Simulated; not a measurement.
Task: The mean radii <r> (bohr) of the occupied orbitals of an atom or ion are listed with their occupations. Method: scalar-relativistic Kohn-Sham, PBE, spin-polarised, spherical densities, finite nucleus; Fermi nuclear charge, rms radius of each element as measured or else 0.836 A^(1/3) + 0.57 fm; computed with a radial shooting solver on a logarithmic mesh with Libxc functionals.

| orbital | occ. | <r> |
|---|---|---|
| 1s up | 1 | 0.01457 |
| 1s down | 1 | 0.01457 |
| 2s up | 1 | 0.06121 |
| 2s down | 1 | 0.06121 |
| 2p up | 3 | 0.05640 |
| 2p down | 3 | 0.05640 |
| 3s up | 1 | 0.1579 |
| 3s down | 1 | 0.1579 |
| 3p up | 3 | 0.1611 |
| 3p down | 3 | 0.1611 |
| 3d up | 5 | 0.1463 |
| 3d down | 5 | 0.1463 |
| 4s up | 1 | 0.3439 |
| 4s down | 1 | 0.3439 |
| 4p up | 3 | 0.3687 |
| 4p down | 3 | 0.3687 |
| 4d up | 5 | 0.3842 |
| 4d down | 5 | 0.3842 |
| 4f up | 7 | 0.3877 |
| 4f down | 7 | 0.3877 |
| 5s up | 1 | 0.7318 |
| 5s down | 1 | 0.7318 |
| 5p up | 3 | 0.8255 |
| 5p down | 3 | 0.8255 |
| 5d up | 5 | 0.9956 |
| 5d down | 5 | 0.9954 |
| 6s up | 1 | 1.672 |
| 6s down | 1 | 1.671 |
| 6p up | 3 | 2.071 |
| 6p down | 3 | 2.068 |
| 7p up | 1 | 5.594 |

Name the element and its charge. Open shells, if any, are filled with parallel spins first.

Result: Z = 88, radium, charge +1: Ra+ in [Rn] 7p1. The 1s radius gives Z: for a bare nucleus <r> = (2 gamma + 1)/(2Z) with gamma = sqrt(1 - (Z/c)^2), 0.01439 bohr for Z = 88, and screening makes it slightly larger (0.01457 here). The occupations add up to 87, and the charge is Z minus that.

Run time: the calculation behind this took 0.67 s of wall time on one thread (processor not recorded).
